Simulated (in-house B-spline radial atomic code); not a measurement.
RPA and G0W0 for Bh7+, [Rn] 5f14, as one setting changes: the highest l of the empty states. Start: Hartree-Fock. A dash marks a level of low quasi-particle weight. Computed with a B-spline radial code for spherical atoms: all electrons, scalar-relativistic (spin-free one-electron X2C), finite nucleus, each spin shell either full or empty, empty states to the listed l with an (l + 1/2)⁻⁴ tail; G0W0 by contour deformation at full frequency.

Without the two-electron picture change, the correlation of inner shells comes somewhat too large for so heavy an element.

```tsv
highest l of the empty states	RPA summed (Eh)	RPA extrapolated (Eh)	G0W0 level (eV)
5	-7.7963	-9.4481	5f -133.97
6	-8.4235	-9.5006	5f -134.31
7	?	?	?
8	?	?	?
9	-9.0852	-9.4083	5f -134.30
10	-9.1598	-9.386	5f -134.30
11	-9.2076	-9.3682	5f -134.28
```

What belongs in the row for 7?

RPA summed (Eh): -8.7654; RPA extrapolated (Eh): -9.4643; G0W0 level (eV): 5f -134.27.

What belongs in the row for 8?

RPA summed (Eh): -8.9656; RPA extrapolated (Eh): -9.4404; G0W0 level (eV): 5f -134.31.

Timing: 6 timed runs behind this took 3.8 to 11 s of wall time each (median 6.8 s), on one thread of Intel Xeon Platinum 8488C (Sapphire Rapids). The hosts were shared with other jobs, which can slow a run.
